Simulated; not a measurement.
Someone proposes this structure and relaxes it. [OH2(SiH3)]+, start shape: T-shaped, trans H/Si.

```xyz
7

O     -0.1432     0.0000    -1.1140
Si    -0.1432     0.0000     0.7156
H     -1.5383     0.0000     1.2097
H      0.5543    -1.2082     1.2097
H      0.5543     1.2082     1.2097
H     -0.1432     0.0000    -2.1166
H      0.8594     0.0000    -1.1140
```
Charge +1, spin multiplicity 1.

Method: PBE/def2-TZVP, restricted.

After 8 energy evaluations the energy has fallen by 27.9 kcal/mol and the intended bonds are there, in a shape that is trigonal planar. The end point (Cs): first-order saddle, 171i cm⁻¹. The lowest imaginary mode moves mainly H6. The symmetry of the start probably held the run here.
Pushed off the saddle, the structure relaxes by a further 0.13 kcal/mol and now the bonds are those of the previous point, in a shape that is a shallow pyramid at O, no longer planar (now against before: another conformation, H–O–Si–H torsions 44/76/164° against 0/60/120/180°). The end point (Cs): minimum.

Final distances O1–Si2 1.854 Å, O1–H6 0.980 Å, O1–H7 0.980 Å; angles at O1 110, 122, 122°.

Bonds are judged by distance (1.2 times the sum of covalent radii, 1.32 for bridging hydrogen, 1.5 where pieces are held stiffly; atoms across a flat four-ring of two O, N, S or halogen bridges, and doubly bridged s-block atoms, are not joined).
